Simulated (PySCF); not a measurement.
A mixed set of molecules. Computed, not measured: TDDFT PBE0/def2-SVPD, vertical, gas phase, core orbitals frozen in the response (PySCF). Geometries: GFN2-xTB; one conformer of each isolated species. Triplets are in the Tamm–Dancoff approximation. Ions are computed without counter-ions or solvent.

Question: Rank by computed HOMO energy, highest first.
A. `CC1(C)C=C[SiH2]N1`
B. `CC1=C(F)[P@@]1(C)=O`
C. `c1(n[nH]nc1[SiH3])C#C`
D. `C#CCN(C)CC#C`
E. `FC(F)(F)OC1=CCC[CH+]1`
F. `CC[SiH2]CCl`

Answer: A (-6.53 eV), D (-6.68 eV), C (-7.44 eV), B (-7.77 eV), F (-7.95 eV), E (-13.69 eV).

```csv
SMILES,HOMO (eV),gap (eV),α (au),T1 (eV),LUMO (eV),S1 mainly
CC1(C)C=C[SiH2]N1,-6.53,6.52,90.1,4.38,-0.01,H→L (99%)
C#CCN(C)CC#C,-6.68,7.15,87.4,5.36,0.46,H→L (98%)
C#Cc1n[nH]nc1[SiH3],-7.44,6.51,91.7,4.06,-0.93,H→L (86%)
CC1=C(F)[P@@]1(C)=O,-7.77,7.52,72.6,4.84,-0.26,H→L (86%)
CC[SiH2]CCl,-7.95,8.11,78.3,5.99,0.16,H→L (88%)
FC(F)(F)OC1=CCC[CH+]1,-13.69,4.62,70.9,2.16,-9.08,H→L (97%)
```

H and L stand for HOMO and LUMO.

- `CC1(C)C=C[SiH2]N1`: Löwdin shares by element: HOMO nitrogen 54%, carbon 13% or more, silicon 11% (atoms not listed hold the other 23%); LUMO carbon 64% or more, silicon 9%, hydrogen 5% or more (atoms not listed hold the other 22%).
- `C#CCN(C)CC#C`: Löwdin shares by element: HOMO nitrogen 58%, carbon 22% or more (atoms not listed hold the other 20%); LUMO carbon 50% or more (atoms not listed hold the other 50%).
- `C#Cc1n[nH]nc1[SiH3]`: Löwdin shares by element: HOMO carbon 58% or more, nitrogen 14% or more (atoms not listed hold the other 27%); LUMO nitrogen 43% or more, carbon 29% or more (atoms not listed hold the other 28%).
- `CC1=C(F)[P@@]1(C)=O`: Löwdin shares by element: HOMO oxygen 41%, carbon 28% or more, phosphorus 18%; LUMO carbon 60% or more, phosphorus 13% (atoms not listed hold the other 27%).
- `CC[SiH2]CCl`: Löwdin shares by element: HOMO chlorine 54%, carbon 21% or more, silicon 12%; LUMO chlorine 32%, carbon 17% or more, silicon 16%, hydrogen 8% or more (atoms not listed hold the other 27%).
- `FC(F)(F)OC1=CCC[CH+]1`: Löwdin shares by element: HOMO carbon 48% or more, oxygen 29% (atoms not listed hold the other 23%); LUMO carbon 78% or more (atoms not listed hold the other 22%).

Timing: 6 timed runs behind this (TDDFT PBE0/def2-SVPD; inputs of 13 to 18 atoms) needed 29 s to 2.1 min of wall time each (median 42 s), on one thread of Arm Neoverse N1 or Arm Neoverse V1 (where recorded). Some hosts were shared with other jobs.
